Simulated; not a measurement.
`C[Si](C)(C)[GeH3]`, 17 atoms. Total charge 0; spin multiplicity 1. Correlated methods include outer-core shells of Ge, which these sets cover unevenly. Scalar relativity is left out up to krypton. All runs use 4 threads of an Intel Xeon Platinum 8488C on a shared host. Correlated methods freeze the cores.

(1) Give the basis size and wall time and peak host memory of each of these runs. RKS PBE0-D4/def2-SVP energy; RKS ωB97M-V/def2-QZVPP energy; RKS ωB97M-V/def2-SVP energy; RKS LC-ωPBE/def2-TZVPP energy; RKS ωB97M-V/def2-TZVPP energy and forces; RKS r2SCAN0-D4/def2-TZVPP energy; RHF-MP2/def2-QZVPP energy; RHF-CCSD(T)/def2-SVP energy; RKS r2SCAN-D4/def2-TZVPP energy and forces; direct RPA on PBE orbitals/def2-TZVPP energy; RKS PBE0-D4/def2-QZVPP energy; RHF-MP2/def2-TZVPP energy. (Estimate.)

Results:

(1) The calculation gave: Other jobs shared the machine, so times are rough.

```
                                level                job  functions  wall time  peak host memory (GiB)
                 RKS PBE0-D4/def2-SVP             energy        152      2.3 s                    0.76
               RKS LC-ωPBE/def2-TZVPP             energy        351      4.5 s                    0.97
                 RKS ωB97M-V/def2-SVP             energy        152      5.5 s                    0.76
             RKS r2SCAN-D4/def2-TZVPP  energy and forces        351      6.5 s                    0.67
                   RHF-MP2/def2-TZVPP             energy        351        7 s                     1.3
            RKS r2SCAN0-D4/def2-TZVPP             energy        351      7.5 s                     1.4
direct RPA on PBE orbitals/def2-TZVPP             energy        351       11 s                     1.2
               RKS ωB97M-V/def2-TZVPP  energy and forces        351       15 s                     1.9
                 RHF-CCSD(T)/def2-SVP             energy        152       19 s                     1.4
               RKS PBE0-D4/def2-QZVPP             energy        690       19 s                     3.6
               RKS ωB97M-V/def2-QZVPP             energy        690       35 s                     4.4
                   RHF-MP2/def2-QZVPP             energy        690       47 s                     7.3
```

LC-ωPBE has ω = 0.4 bohr⁻¹.
